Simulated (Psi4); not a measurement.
C6H14O, singlet, at a GFN2-xTB geometry, with bond 10-1 at 1.6 times its length. Base run: R2SCAN/3-21G (Psi4 1.11).

The Psi4 input:
```
memory 2 GB

molecule {
0 1
  C    -2.43078635    0.70386941   -0.80303926
  C    -1.25570669    0.44918022    0.14006863
  C    -1.61131725   -0.65358106    1.13232826
  C    -0.00356784    0.09617071   -0.67105441
  C     1.30635872    0.16561605    0.12111794
  C     2.50620758    0.28469755   -0.82155621
  O     1.41416337   -1.00010812    0.91718752
  H    -3.32653403    0.94646361   -0.23583611
  H    -2.63394850   -0.18210721   -1.40088243
  H    -2.08959261    2.02795631   -1.88062457
  H    -1.05474058    1.37209009    0.69721620
  H    -2.44485243   -0.34699566    1.76089494
  H    -1.89494724   -1.55862855    0.59971909
  H    -0.75974526   -0.88569296    1.76357795
  H     0.07553450    0.78969911   -1.51042497
  H    -0.10234493   -0.91470588   -1.06915737
  H     1.28419761    1.05287160    0.77827267
  H     2.44138523    1.19839905   -1.40578699
  H     3.43649354    0.30505001   -0.25455642
  H     2.53090781   -0.56678997   -1.49790355
  H     2.28569861   -1.01592954    1.32670716
}

set basis 3-21g

energy('r2scan')
print_variables()
```

Variants of this job, named by their change:

```csv
change,ΔE vs base (mEh),SCF cycles,grid points,basis functions,outcome
base,0.000,10,439451,91,converged
dft_radial_points = 35,0.425,10,209066,91,converged
guess = sadno,0.000,11,439451,91,converged
scf_type = dfdirj+link,0.016,10,439451,91,converged
dft_spherical_points = 434,-0.013,10,631097,91,converged
df_basis_scf = cc-pvtz-jkfit,0.203,10,439451,91,converged
d_convergence = 1e-8,0.000,13,439451,91,converged
scf_type = direct,0.268,12,439451,91,converged
d_convergence = 1e-10,0.000,16,439451,91,converged
scf_type = cd,-,-,-,91,too little memory
dft_spherical_points = 590,-0.017,10,857207,91,converged
scf_type = disk_df,0.000,10,439451,91,converged
level_shift = 0.3,0.000,9,439451,91,converged
```

- scf_type = cd: ended with `Fatal Error: Disk algorithm for CD JK not implemented.` This comes from the memory given to this run: Psi4 keeps Cholesky vectors in memory alone. The setting itself is valid and works in most runs.
